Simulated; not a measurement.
Cd26+, configuration [Ar] 3d3.75 4f0.25 (fractional occupations, a model configuration).

Calculated with a radial shooting solver on a logarithmic mesh with Libxc functionals: Dirac Kohn-Sham, BLYP, spin-unpolarised, spherical densities, finite nucleus; open shells are shared between the two j in proportion to 2j + 1; Fermi nuclear charge, rms radius 4.6087 fm.

Energy parts (eV):
part                       energy
total                 -140686.784
kinetic                148070.475
electron-nucleus      -316162.390
Hartree                 30610.900
exchange-correlation    -3205.768

Orbitals (lengths in bohr, moments of r in powers of bohr):
orbital,occ.,eigenvalue (eV),<r>,<1/r>
1s1/2,2,-27624.14,0.03040,50.64
2s1/2,2,-5027.539,0.1305,11.76
2p1/2,2,-4763.560,0.1106,11.72
2p3/2,4,-4569.212,0.1156,10.99
3s1/2,2,-1677.230,0.3355,4.432
3p1/2,2,-1576.244,0.3230,4.361
3p3/2,4,-1534.885,0.3317,4.180
3d3/2,1.5,-1369.870,0.2950,4.053
3d5/2,2.25,-1360.728,0.2977,4.007
4s1/2,0,-813.9097,0.6692,2.183
4p1/2,0,-772.9606,0.6691,2.137
4p3/2,0,-759.3979,0.6816,2.075
4f5/2,0.107143,-628.1310,0.6190,1.845
4f7/2,0.142857,-627.3078,0.6204,1.840

The highest occupied level is 4f7/2 at -627.31 eV. The configuration is held as typed, so some empty levels lie below it. The density falls to 0.001 e/bohr^3 at r = 1.24 bohr. Summed over all electrons, <r^2> = 1.636 bohr^2, which gives a Langevin (diamagnetic) susceptibility term of -1.3 x 10^-6 cm^3/mol.

Time and hardware: the run behind this took 0.09 s on one thread of Arm Neoverse V2. The host was shared with other jobs.
